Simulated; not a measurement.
Consider the formal exchange of groups at a Ge–C bond: `[CH3][GeH2][C](=O)O` + `[AlH2][Cl]` → `[CH3][GeH2][AlH][Cl]` + `O=CO`.

Computed with an electronic-structure code on PBE0-D4/def2-TZVP structures; ΔE is electronic, products minus reactants. CCSD(T)/CBS is the MP2 limit (def2-TZVPP, def2-QZVPP) plus CCSD(T) − MP2 in def2-TZVPP, frozen cores. This one scheme is used for every species. DFT in def2-TZVPP. For Ge outer-core shells are correlated without core-valence functions, which leaves a few kJ/mol of doubt a bond. Scalar relativity is left out up to krypton. One conformer a species, not always the lowest.

| level | ΔE (kJ/mol) |
| --- | --- |
| PBE0 | -52.1 |
| SCS-MP2/def2-TZVPP | -38.5 |
| HF/def2-QZVPP | -42.0 |
| CCSD/CBS(def2) | -45.0 |

Problem. What does CCSD(T)/CBS give? (An estimate is asked.)

Solution. Computed: -44.0 kJ/mol. The listed levels differ from it by -8.1, 5.5, 2.0, -1.0 kJ/mol.

Largest T1 diagnostic among the species: 0.016.

CCSD(T)/CBS has its own doubt, a few kJ/mol and more with outer-core shells, so smaller differences from it don't rank the levels.

Wall-clock times of runs on species here (4 to 11 atoms): PBE0-D4/def2-TZVPP single point (4 runs), 0.5 to 4.2 s each; CCSD(T)/def2-QZVPP single point (2 runs), 4.3 s to 8 min each. They ran on 2 to 4 threads of various AMD EPYC, Arm Neoverse and Intel Xeon processors. The hosts were shared, and the program was a development build.
